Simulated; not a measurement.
Reaction (ligand exchange at the Si–C bond): `O[SiH2]/C=[CH]\[GeH2][OH]` + `SS` → `O[SiH2]SS` + `C=[CH][GeH2][OH]`

Computed with an electronic-structure code on PBE0-D4/def2-TZVP structures; ΔE is electronic, products minus reactants. CBS: MP2 limit from def2 TZ/QZ plus the TZ coupled-cluster correction, frozen cores. This one scheme is used for every species. DFT in def2-TZVPP. B3LYP here is the variant with VWN-RPA as its local correlation; programs differ in this. For Ge outer-core shells are correlated without core-valence functions, which leaves a few kJ/mol of doubt a bond. Scalar relativity is left out up to krypton. Each species was taken in one conformer, which may not be the lowest.

**Question.** Is it downhill or uphill in electronic energy at CCSD(T)/CBS, and by how much? (Estimate.)

**Answer.** The program gave: Downhill: ΔE = -65.4 kJ/mol.

**Question.** What do these levels give: PBE-D4, PBE0-D4, B3LYP-D4, ωB97X-V, ωB97M-V, PBE, r2SCAN, MP2/def2-TZVPP, CCSD/def2-TZVPP, CCSD(T)/def2-TZVPP, HF/CBS(def2), MP2/CBS(def2)? (Best estimate.)

**Answer.** The calculation gave: PBE-D4 -67.3, PBE0-D4 -67.0, B3LYP-D4 -63.3, ωB97X-V -63.5, ωB97M-V -64.0, PBE -68.9, r2SCAN -67.5, MP2/def2-TZVPP -68.0, CCSD/def2-TZVPP -62.5, CCSD(T)/def2-TZVPP -63.6, HF/CBS(def2) -65.8, MP2/CBS(def2) -69.8 kJ/mol.

Largest T1 diagnostic among the species: 0.012.

Wall-clock times of runs on species here (4 to 14 atoms): PBE0-D4/def2-TZVPP single point (4 runs), 0.65 to 4.2 s each on 2 to 4 threads, plus one NVIDIA H100 GPU for one of the runs; PBE0-D4/def2-TZVP vibrational analysis (2 runs), 11 s to 2.2 min each on 2 to 4 threads. They ran on AMD EPYC 7R13 or Arm Neoverse V2 (where recorded). Some hosts and some GPUs were shared, and the program was a development build.
